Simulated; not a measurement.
Problem. Name a neutral molecule of Al, C, O and H with LUMO energy (B3LYP/def2-TZVPP) between -0.45 and -0.15 eV and HOMO–LUMO gap (PBE0/def2-TZVPP) between 7.70 and 8.00 eV (PBE0-D4/def2-TZVP geometry).

Solution. `C[O][Al]([O]C(C)C)[O]C(C)C` (-0.34 eV, 7.72 eV); `[CH3][Al]([CH3])[OH]` (-0.16 eV, 7.72 eV); `C[O][AlH][O]C` (-0.27 eV, 7.93 eV); `C[O][Al]([CH3])[OH]` (-0.28 eV, 7.99 eV); `C[CH2][Al]([OH])[OH]` (-0.39 eV, 7.72 eV); `CC[O][Al]([O]CC)[O]CC` (-0.29 eV, 7.84 eV). Other molecules can fit too; these were computed, each in one conformer that needn't be the lowest.

B3LYP here is the variant with VWN-RPA as its local correlation; programs differ in this.

Wall times of runs on species here: PBE0-D4/def2-TZVP vibrational analysis (4 runs), 2.2 to 4.7 min each. They ran on 2 to 4 threads of Arm Neoverse V1 or Arm Neoverse V2 (where recorded). Some shared hosts; development build.
